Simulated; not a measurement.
C2H7NSSi, SMILES `N/C=C/[SiH2]S`. Charge 0, multiplicity 1.

Z-matrix (Å, degrees):
```
Si
S 1 2.152
C 1 1.825 2 108.4
H 1 1.490 2 111.2 3 118.8
H 1 1.489 2 106.6 3 -123.3
H 2 1.344 1 95.1 3 160.4
C 3 1.345 1 121.1 2 116.0
H 3 1.089 1 120.2 2 -63.2
N 7 1.361 3 126.9 1 177.8
H 7 1.088 3 119.8 1 0.3
H 9 1.005 7 118.7 3 13.2
H 9 1.003 7 118.9 3 163.5
```

(1) List the harmonic frequencies (cm⁻¹, unscaled) at PBE0-D4/def2-TZVP. (Estimate.)

(2) Is this a minimum?

(3) Give the ideal-gas thermochemistry at 298.15 K and 1 bar (rigid rotor, harmonic oscillator; point group C1, symmetry number 1).

(4) And at 400, 500, 600, 800 and 1000 K?

Results:

(1) The calculation gave: 65, 135, 174, 202, 256, 335, 422, 496, 516, 572, 695, 725, 810, 835, 859, 952, 1005, 1064, 1229, 1309, 1357, 1640, 1698, 2195, 2202, 2709, 3146, 3162, 3620, 3740.

(2) Yes, all 30 modes are real.

(3) Zero-point energy 228.1 kJ/mol; H(298) − E = 251.0 kJ/mol; entropy 361.4 J/(mol·K), of which translation 166.9, rotation 115.9, vibration 78.6; G(298) − E = 143.2 kJ/mol. Modes under 100 cm⁻¹ are hindered rotations or soft bends, so the harmonic entropy is rough.

(4) 
```
T (K)  H − E (kJ/mol)  S (J/mol/K)  G − E (kJ/mol)
  400           264.6        400.5           104.4
  500           280.1        435.0            62.6
  600           297.2        466.2            17.5
  800           335.5        521.0           -81.4
 1000           377.6        568.0          -190.4
```

Wall times of runs on this molecule (12 atoms): PBE0-D4/def2-TZVP relaxation, 29 s; PBE0-D4/def2-TZVP vibrational analysis, 3.1 min. They ran on 4 threads of Arm Neoverse V2. The hosts were shared, so the times are rough. The program was a development build.
